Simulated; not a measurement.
Reactions of `CC[SiH2][SiH3]`.

Program: an electronic-structure code. Geometries: PBE0-D4/def2-TZVP. ΔE: electronic, gas phase. CCSD(T)/CBS is the MP2 limit (def2-TZVPP, def2-QZVPP) plus CCSD(T) − MP2 in def2-TZVPP, frozen cores. This one scheme is used for every species. DFT in def2-TZVPP. For Br, Mg outer-core shells are correlated without core-valence functions, which leaves a few kJ/mol of doubt a bond. Scalar relativity is left out up to krypton. Each species was taken in one conformer, which may not be the lowest.

```tsv
reaction	B2PLYP (kcal/mol)	CCSD(T)/CBS(def2) (kcal/mol)
`CC[SiH2][SiH3]` + H₂S → `[SiH3][SiH2]CS` + CH₄	-0.3	0.0
`CC[SiH2][SiH3]` + `[CH3][AlH][OH]` → `[CH3][AlH][O][SiH2][SiH3]` + `CC`	-27.9	-26.7
`CC[SiH2][SiH3]` + `CCC(C)C(=O)O` → `CCOC(=O)C(C)CC` + `[SiH3][SiH3]`	13.0	14.0
`CC[SiH2][SiH3]` + HBr → `CC[SiH2]Br` + SiH₄	-24.9	-24.3
`CC[SiH2][SiH3]` + `O=C(O)O` → `O=C(O)O[SiH2][SiH3]` + `CC`	-22.2	-21.5
`CC[SiH2][SiH3]` + `O=CO` → `O=CO[SiH2][SiH3]` + `CC`	-21.7	-20.9
`CC[SiH2][SiH3]` + `[NH2][Mg][OH]` → `[NH2][Mg][O][SiH3]` + `CC[SiH3]`	-30.7	-29.5
```

Largest T1 diagnostic: 0.016, for `O=CO`.

Wall times of runs on species here: PBE0-D4/def2-TZVP vibrational analysis (15 runs), 1.7 s to 3.1 min each. They ran on 2 to 4 threads of various AMD EPYC, Arm Neoverse and Intel Xeon processors (where recorded). Some shared hosts; development build.
